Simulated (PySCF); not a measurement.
CH5GaS. Atoms are numbered in the order given.

```xyz
8

Ga     0.1176     1.0209     0.0000
H     -0.8903     2.2097     0.0000
H      1.6777     1.1180     0.0000
S     -0.7425    -0.9823     0.0000
C      0.7289    -2.0627     0.0000
H      0.7063    -2.7016    -0.8940
H      0.7063    -2.7016     0.8940
H      1.6612    -1.4809     0.0000
```
Charge 0, spin multiplicity 1.

Geometry: ωB97X-D3(BJ)/def2-SVP.

These are ωB97X/def2-TZVPD run with PySCF values and carry that method's errors.

Mulliken values depend strongly on the basis, most of all with diffuse functions as here. ESP charges are fitted to the potential on shells at 1.4 to 2.0 van der Waals radii. Atomic charges (e):

| atom | meta-Löwdin | IAO | Mulliken | ESP fit |
|---|---|---|---|---|
| Ga1 | 0.29 | 0.45 | 0.49 | 0.51 |
| H2 | -0.07 | [?] | -0.20 | -0.16 |
| H3 | -0.08 | [?] | -0.18 | -0.15 |
| S4 | -0.14 | [?] | -0.21 | -0.31 |
| C5 | -0.38 | [?] | -0.61 | -0.23 |
| H6 | 0.13 | 0.16 | 0.25 | 0.13 |
| H7 | 0.13 | 0.16 | 0.25 | 0.13 |
| H8 | 0.12 | 0.15 | 0.21 | 0.08 |

**Question.** What belongs in the gaps? (An estimate is asked for; the answer gives what the named calculation found.)

**Answer.** 
- H2, IAO: -0.13
- H3, IAO: -0.15
- S4, IAO: -0.16
- C5, IAO: -0.48
